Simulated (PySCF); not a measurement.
## Zero-point energy and free energy from harmonic frequencies

System: borane carbonyl, H₃B–CO (CH₃BO), triplet, at the geometry optimised at the base level (a higher spin typed on purpose: for a closed-shell molecule this is an excited state). Level: PBE/6-31G*, frequencies run with PySCF. Sums are taken with unrounded values, so a last digit can differ.

Electronic energy -139.645616 Eh; harmonic frequencies (cm⁻¹, unscaled): 207, 266, 393, 580, 751, 919, 928, 929, 1654, 1888, 2309, 2429. At 298.15 K and 1 atm the ideal-gas enthalpy is -139.609899 Eh and the entropy 66.55 cal/(mol K).

### Question
Work out the zero-point energy, the thermal part of the enthalpy and the Gibbs energy.

### Answer
The frequencies add up to 13254 cm⁻¹; half of that over 219474.6 cm⁻¹/Eh is 0.03019 Eh = 18.95 kcal/mol (the program: 18.95). H - E - ZPE = 3.47 kcal/mol comes from translation, rotation, pV and thermally filled vibrations (RT = 0.592 kcal/mol). TS = 298.15 × 66.55/1000 = 19.84 kcal/mol = 0.03162 Eh, so G = H - TS = -139.64152 Eh.
